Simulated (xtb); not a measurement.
The xtb input:
```
$ xtb mol.xyz --gfn 0 --uhf 1 --alpb ether --json

# file mol.xyz
7

C      0.18280234     0.89727093    -0.01314254
C      1.56614457     0.54964169    -0.02607444
Cl    -0.84113747    -0.71148995     0.01905025
H     -0.15549474     1.39958190     0.88815355
H     -0.17787732     1.37769136    -0.91768786
H      2.08091596     0.32944165     0.89042765
H      2.05811157     0.30713857    -0.94944568
```

### Question
What does this run give for the total energy, partial charges in atom order?

### Answer

```
Property                                                                                 Result
-----------------------------  ----------------------------------------------------------------
total energy                                                                        -10.6672 Eh
partial charges in atom order  C1 0.04, C2 -0.47, Cl3 -0.24, H4 0.10, H5 0.10, H6 0.23, H7 0.23
```
